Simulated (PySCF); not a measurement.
From one molecule to another.

First species: CH₁₀OSSi₃.
Z-matrix (Å and degrees, PBE0-D3(BJ)/def2-SVP geometry), rows numbered from 1:
```
C 
S   1  1.8239
Si  2  2.1365  1  100.06
O   3  1.6546  2  111.43  1   -69.75
Si  4  1.6712  3  140.48  2   -36.57
Si  5  2.3531  4  113.70  3    21.46
H   1  1.0989  2  111.06  3   -60.54
H   1  1.0979  2  106.68  3  -179.14
H   1  1.0987  2  111.44  3    62.45
H   3  1.4893  2  104.99  1   169.76
H   3  1.4882  2  110.03  1    48.90
H   5  1.4938  4  107.55  3   142.81
H   5  1.4959  4  109.03  3   -99.96
H   6  1.4942  5  112.31  4    61.11
H   6  1.5010  5  105.24  4   177.97
H   6  1.4921  5  112.55  4   -64.47
```

Second species: B(H2O)Me3, C₃H₁₁BO.
SMILES: `CB(C)(C)<-O`

Levels: wB97X-D/def2-SVPD for HOMO energy, LUMO energy, HOMO–LUMO gap and static isotropic polarisability; TDDFT wB97X-D/def2-SVPD for lowest singlet excitation; TDA wB97X-D/def2-SVPD for lowest triplet excitation (Tamm–Dancoff); ΔSCF wB97X-D/def2-SVPD for vertical ionisation energy. Geometries: PBE0-D3(BJ)/def2-SVP. All species are isolated and taken at one optimised geometry, non-relativistic unless stated; the electronic structure was computed with PySCF and density fitting.

Dipoles, sizes and rotational constants follow the conformer. The torsions of the flexible species, by atom-mapped SMILES:
- `[CH3:1][S:2][SiH2:3][O:4][SiH2:5][SiH3:6]`: C1–S2–Si3–O4 -70°, S2–Si3–O4–Si5 -37°, Si3–O4–Si5–Si6 21°

Values for the first species:

- HOMO energy: -9.05 eV
- LUMO energy: 1.34 eV
- HOMO–LUMO gap: 10.39 eV
- Lowest singlet excitation: 6.00 eV
- Lowest triplet excitation (Tamm–Dancoff): 5.61 eV
- Static isotropic polarisability: 117.7 au
- Vertical ionisation energy: 9.28 eV

**Question.** Estimate the same properties for the second species, and the change in each.

**Answer.** 
```
                                property     first    second  second less first
                             HOMO energy  -9.05 eV  -9.68 eV           -0.63 eV
                             LUMO energy   1.34 eV   1.19 eV           -0.15 eV
                           HOMO–LUMO gap  10.39 eV  10.87 eV           +0.48 eV
               lowest singlet excitation   6.00 eV   6.84 eV           +0.84 eV
lowest triplet excitation (Tamm–Dancoff)   5.61 eV   6.76 eV           +1.15 eV
         static isotropic polarisability  117.7 au   62.8 au           -54.9 au
              vertical ionisation energy   9.28 eV   9.90 eV           +0.62 eV
```

On the first: The polarisability is 17.44 Å³ as a volume (1 au = 0.148185 Å³), or 1.44 au for each of the 82 electrons. No computed singlet falls in the visible range (750 to 380 nm, 1.65 to 3.26 eV); S1 lies 2.74 eV above its blue end.

On the second: The vertical singlet–triplet gap S1 − T1 is 0.08 eV (TDDFT singlet less Tamm–Dancoff triplet; S1: HOMO→LUMO, weight 0.95; T1: HOMO→LUMO, weight 0.94). S1 lies 4.03 eV below the HOMO–LUMO gap; its leading configuration is HOMO→LUMO, weight 0.95.

Timing: of two timed runs behind this (TDDFT wB97X-D/def2-SVPD; inputs of 16 atoms), the shorter needed 79 s of wall time and the longer 1.7 min, on one thread of Arm Neoverse V1 (where recorded). Some hosts were shared with other jobs.
